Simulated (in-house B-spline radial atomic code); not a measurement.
Whole-atom quantities along the 82-electron series, configuration 1s2 2s2 2p6 3s2 3p6 3d10 4s2 4p6 4d10 4f14 5s2 5p6 5d10 6s2 6p1/2(2). Breit and QED terms are first order and not part of the total energy; the density at the nucleus is averaged over the nuclear charge. Computed with a radial B-spline atomic code at the basis-set limit: Dirac-Hartree-Fock, jj configuration that fills j = l - 1/2 first, finite nuclei.

| ion | Z | E/Z² (Eh) | Σ<r²> (bohr²) | n(0)/Z³ (bohr⁻³) | Lamb diamagnetic shielding (ppm) | repulsion over attraction | Breit energy (eV) | self-energy (eV) | vacuum polarisation (eV) |
| --- | --- | --- | --- | --- | --- | --- | --- | --- | --- |
| Pb | 82 | -3.1103 | 71.433 | 4.4718 | 11456.3 | 0.14541 | 658.42 | 570.7 | -115.57 |
| Bi+ | 83 | ? | ? | ? | ? | ? | ? | ? | ? |
| Po2+ | 84 | -3.1505 | 51.353 | 4.866 | 11915.2 | 0.14324 | 717.41 | 629.32 | -131.29 |
| At3+ | 85 | -3.1706 | 45.842 | 5.103 | 12148.4 | 0.14206 | 748.4 | 660.58 | -139.94 |
| Rn4+ | 86 | -3.1907 | 41.54 | 5.2745 | 12383.6 | 0.14084 | 780.38 | 693.19 | -148.98 |
| Fr5+ | 87 | -3.2108 | 38.031 | 5.5236 | 12622.3 | 0.13959 | 813.45 | 727.26 | -158.73 |
| Ra6+ | 88 | ? | ? | ? | ? | ? | ? | ? | ? |
| Ac7+ | 89 | -3.2511 | 32.56 | 6.0867 | 13109.4 | 0.13701 | 882.89 | 800.04 | -180.18 |
| Th8+ | 90 | ? | ? | ? | ? | ? | ? | ? | ? |
| Pa9+ | 91 | -3.2915 | 28.426 | 6.6896 | 13610.1 | 0.13437 | 956.9 | 879.5 | -204.42 |
| U10+ | 92 | -3.3117 | 26.704 | 6.9216 | 13865.3 | 0.13303 | 995.64 | 921.94 | -217.46 |
| Np11+ | 93 | -3.332 | 25.159 | 7.3581 | 14126.3 | 0.13167 | 1035.77 | 966.41 | -231.88 |
| Pu12+ | 94 | -3.3523 | 23.765 | 7.6218 | 14389.6 | 0.13032 | 1077.03 | 1012.9 | -246.66 |
| Am13+ | 95 | -3.3728 | 22.498 | 8.0121 | 14658.4 | 0.12894 | 1119.7 | 1061.57 | -262.74 |

Problem. Fill in the row of Bi+.

Solution. E/Z² (Eh): -3.1304; Σ<r²> (bohr²): 58.97; n(0)/Z³ (bohr⁻³): 4.6677; Lamb diamagnetic shielding (ppm): 11684.7; repulsion over attraction: 0.14436; Breit energy (eV): 687.43; self-energy (eV): 599.38; vacuum polarisation (eV): -123.2.

Problem. Fill in the row of Ra6+.

Solution. E/Z² (Eh): -3.2309; Σ<r²> (bohr²): 35.085; n(0)/Z³ (bohr⁻³): 5.7763; Lamb diamagnetic shielding (ppm): 12864; repulsion over attraction: 0.13832; Breit energy (eV): 847.6; self-energy (eV): 762.85; vacuum polarisation (eV): -169.07.

Problem. Fill in the row of Th8+.

Solution. E/Z² (Eh): -3.2712; Σ<r²> (bohr²): 30.362; n(0)/Z³ (bohr⁻³): 6.3196; Lamb diamagnetic shielding (ppm): 13357.4; repulsion over attraction: 0.1357; Breit energy (eV): 919.27; self-energy (eV): 838.88; vacuum polarisation (eV): -191.77.

Problem. With what power of Z does the column «Breit energy (eV)» change over this range?

Solution. A fit of the logarithm of its size against log Z from Z = 82 to 95 has slope 3.61.

Run times: 14 timed runs behind this needed 0.98 to 2 s of wall time each (median 1.5 s), on one thread (processor not recorded).
